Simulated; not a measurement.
Values are calculated unless marked as measured or tabulated.
Species: Pr+. Configuration: [Xe] 4f3 6s1 (the NIST ground configuration). Code: a radial shooting solver on a logarithmic mesh with Libxc functionals. Model: scalar-relativistic Kohn-Sham, XLYP, spin-polarised, spherical densities, point nucleus; open shells are filled with parallel spins first (spin-orbit coupling, left out, can overturn this in heavy ions).

Unscreened Slater integrals over Kohn-Sham orbitals (eV). They are taken over the spin-up orbitals.

integral,value
"F0(4f,4f)",22.376
"F2(4f,4f)",10.102
"F4(4f,4f)",6.2404
"F6(4f,4f)",4.4629
"F0(4f,6s)",7.8109
"G3(4f,6s)",0.42053
"F0(4f,5p)",16.046
"F2(4f,5p)",6.0716
"G2(4f,5p)",3.7746
"G4(4f,5p)",2.7847
"F0(4f,5s)",17.952
"G3(4f,5s)",4.0863
"F0(6s,6s)",6.0912
"F0(6s,5p)",7.5221
"G1(6s,5p)",0.61269
"F0(6s,5s)",7.6483
"G0(6s,5s)",0.33022
"F0(5p,5p)",13.936
"F2(5p,5p)",7.4835
"F0(5p,5s)",14.953
"G1(5p,5s)",9.9582
"F0(5s,5s)",16.292

Derived for the open shells (J is the average intra-shell exchange parameter used in DFT+U). 4f: F4/F2 = 0.618, F6/F2 = 0.442, J = (286 F2 + 195 F4 + 250 F6)/6435 = 0.8114 eV.

Time and hardware: the calculation behind this took 0.38 s of wall time on one thread (processor not recorded).
